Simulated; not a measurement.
Input for the program:
Input:
```yaml
crystal:
  periodic: [false, false, false]
  atoms:
    - {symbol: Br, position_ang: [0.70040000, 0.00000000, 0.00000000]}
    - {symbol: H, position_ang: [-0.70040000, 0.00000000, 0.00000000]}
basis:
  gaussian:
    orbitals: def2-TZVPD
hamiltonian:
  xc: hf
magnetization: {spin_polarized: true, initial_magnetization: 2}
```

Task: What does this run give for the <S^2>, total energy, number of basis functions?

Result (for the triplet, an excited state of HBr, whose ground state is a singlet):
| Quantity | Value |
|---|---|
| <S^2> | 2.014 |
| total energy | -2572.783096 Ha |
| number of basis functions | 66 |
